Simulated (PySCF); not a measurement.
## Property card for `C[c-]12->[Hf+]345([I])([I])([I])<-[cH]([cH]->3[cH]->41)[cH]->52` (Hf(C5H4Me)I3)

Hf(C5H4Me)I3, C₆H₇HfI₃ (singlet state).
Z-matrix (Å and degrees, PBE0-D3(BJ)/def2-SVP geometry), rows numbered from 1:
```
Hf
C   1  2.5019
C   2  1.4939  1  120.89
C   2  1.4215  1   72.94  3   122.70
C   4  1.4165  1   72.94  2  -115.86
C   5  1.4174  1   73.48  4  -114.77
C   6  1.4162  1   73.76  5  -114.87
H   3  1.0989  2  111.33  1   -60.65
H   3  1.1021  2  110.05  1   179.73
H   3  1.0992  2  111.35  1    60.27
H   4  1.0889  1  119.21  2   122.10
H   5  1.0897  1  117.57  4   122.77
H   6  1.0892  1  117.95  5   122.27
H   7  1.0890  1  118.88  2  -122.00
I   1  2.7298  2   95.09  4   171.55
I   1  2.7273  2   98.54  4    66.40
I   1  2.7239  2  142.96  4   -64.43
```

**PBE0-D3(BJ)/def2-SVP geometry optimisation, gas phase, def2 core potentials past Kr (PySCF)**

```
Rotational constants A, B, C : 0.258, 0.240, 0.193 GHz
```

**B3LYP/def2-SVPD ground state and vertical TDDFT (core frozen in the response) (PySCF)**

```
Dipole moment                                          : 4.26 D
HOMO energy                                            : -6.96 eV
LUMO energy                                            : -2.42 eV
HOMO–LUMO gap                                          : 4.54 eV
Lowest singlet excitation                              : 3.60 eV (344 nm, f = 0.000)
Strongest line among the 10 lowest singlet transitions : S9 at 4.21 eV (294 nm, f = 0.075)
Lowest triplet excitation (Tamm–Dancoff)               : 3.44 eV
Static isotropic polarisability                        : 214.8 au
```

KT2/pcSseg-1 (def2-TZVP on Hf, def2-TZVP on I) ground state and GIAO shieldings (PySCF):

```
13C chemical shifts (computed TMS as zero) by class : 124.8 (C2), 111.6 (C4/C7), 110.0 (C5/C6), 20.1 (C3) ppm
1H chemical shifts (computed TMS as zero) by class  : 6.66 (H11/H14), 6.50 (H12/H13), 2.42 (H8/H9/H10) ppm
```

Monoisotopic mass (most abundant isotopes): 639.7147 u.

The dipole equals about 14.2 × 10⁻³⁰ C·m (1 D = 3.33564 × 10⁻³⁰ C·m). The principal polarisabilities are 198.5, 214.7 and 231.1 au; their mean is the isotropic value. The polarisability is 31.82 Å³ as a volume (1 au = 0.148185 Å³). No computed singlet falls in the visible range (750 to 380 nm, 1.65 to 3.26 eV); S1 lies 0.34 eV above its blue end. The vertical singlet–triplet gap S1 − T1 is 0.16 eV (TDDFT singlet less Tamm–Dancoff triplet). The largest Löwdin shares of the LUMO are 0.54 on Hf1, 0.14 on I17, 0.08 on I16 and 0.06 on I15. With B = h/(8π²I), that is 505.379 GHz u Å² over I, the principal moments of inertia are 1956.9, 2108.0 and 2619.4 u Å² (most abundant isotopes).

Atoms past krypton carry effective core potentials; spin–orbit coupling is left out. Atoms bound to Hf lack the heavy atom's spin–orbit term in their shielding, so their NMR values are less reliable. NMR classes are plain means over equivalent atoms (diastereotopic ones count apart unless rotation or inversion swaps them), as if these changed places fast; in this geometry the members of some classes differ.

Time and hardware: 3 timed runs behind this (inputs of 17 atoms) took 3.4 to 15 min of wall time each, on one thread of Arm Neoverse V1. Of these: TDDFT B3LYP/def2-SVPD, 4.1 min; PBE0-D3(BJ)/def2-SVP geometry optimisation, 15 min. The times give a sense of scale, and aren't a controlled comparison. The hosts were shared, so the times are rough.
